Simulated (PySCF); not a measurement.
## Computed data sheet: `CN([SiH3])CCC#N`

Species: C₄H₁₀N₂Si.
Cartesian coordinates in Å at the PBE0-D3(BJ)/def2-SVP level; atoms count from 1:
```
atom  x, y, z in Å
C1    -0.8693    0.5695    1.2801
N2    -0.9367   -0.2504    0.0871
Si3   -1.8447   -1.7350    0.0886
C4     0.0119    0.0353   -0.9541
C5     1.4303   -0.5414   -0.7603
C6     2.1815    0.0688    0.3287
N7     2.7690    0.5719    1.1899
H8    -0.7733    1.6345    1.0052
H9    -0.0252    0.3259    1.9496
H10   -1.7993    0.4636    1.8606
H11   -3.1165   -1.5035    0.8360
H12   -1.1549   -2.9065    0.7289
H13   -2.1064   -2.0957   -1.3383
H14   -0.3643   -0.3710   -1.9077
H15    0.0908    1.1296   -1.0884
H16    1.3703   -1.6267   -0.5757
H17    2.0126   -0.4071   -1.6870
```

Some functional groups and rings: nitrile and Si–H bond.

PBE0-D3(BJ)/def2-SVP geometry optimisation, gas phase (PySCF):

```yaml
Point_group: C1
Rotational_constants_A_B_C: 3.910, 1.212, 1.085 GHz
```

CAM-B3LYP/def2-SVPD ground state, ΔSCF and vertical TDDFT (core frozen in the response) (PySCF):

```yaml
Dipole_moment: 3.36 D
HOMO_energy: -8.09 eV
LUMO_energy: 0.77 eV
HOMO–LUMO_gap: 8.86 eV
Lowest_singlet_excitation: 5.82 eV (213 nm, f = 0.007)
Strongest_line_among_the_10_lowest_singlet_transitions: S3 at 6.65 eV (186 nm, f = 0.044)
Lowest_triplet_excitation_Tamm–Dancoff: 5.62 eV
Static_isotropic_polarisability: 86.2 au
Vertical_ionisation_energy: 8.69 eV
Electronic_spatial_extent_⟨r²⟩_about_the_centre_of_nuclear_charge: 1144 bohr²
```

From KT3/pcSseg-1 ground state and GIAO shieldings, non-relativistic (PySCF):

```yaml
13C_chemical_shifts_computed_TMS_as_zero_by_class: 112.9 (C6), 55.4 (C4), 41.5 (C1), 21.5 (C5) ppm
1H_chemical_shifts_computed_TMS_as_zero_by_class: 4.59 (H11/H12/H13), 3.13 (H14/H15), 3.00 (H8/H9/H10), 2.11 (H16/H17) ppm
Isotropic_shieldings_of_nuclei_other_than_C_and_H_by_class: -19 (N7), 229 (N2), 412 (Si3) ppm
```

Monoisotopic mass (most abundant isotopes): 114.0613 u.

The vertical singlet–triplet gap S1 − T1 is 0.20 eV (TDDFT singlet less Tamm–Dancoff triplet; S1: HOMO→LUMO, weight 0.83; T1: HOMO→LUMO, weight 0.70). A dipole of 3.36 D is allowed in C1, and pure rotational transitions are dipole-allowed. The largest Löwdin shares of the HOMO are 0.52 on N2, 0.09 on C1, 0.08 on Si3 and 0.06 on C4. No computed singlet falls in the visible range (750 to 380 nm, 1.65 to 3.26 eV); S1 lies 2.56 eV above its blue end. The polarisability is 12.77 Å³ as a volume (1 au = 0.148185 Å³), or 1.39 au for each of the 62 electrons. The ΔSCF ionisation energy exceeds −ε(HOMO) by 0.60 eV with CAM-B3LYP. The principal polarisabilities are 75.0, 84.5 and 99.0 au; their mean is the isotropic value.

 NMR classes are plain means over equivalent atoms (diastereotopic ones count apart unless rotation or inversion swaps them), as if these changed places fast; in this geometry the members of some classes differ.

One conformer stands for the species.

Wall-clock times with 17 atoms in the input: KT3/pcSseg-1 NMR shielding, 26 s; PBE0-D3(BJ)/def2-SVP geometry optimisation, 52 s; TDDFT CAM-B3LYP/def2-SVPD, 76 s. They ran on one thread of Arm Neoverse V2. Each time covers all that its run computed. The hosts were shared with other jobs, which can slow a run.
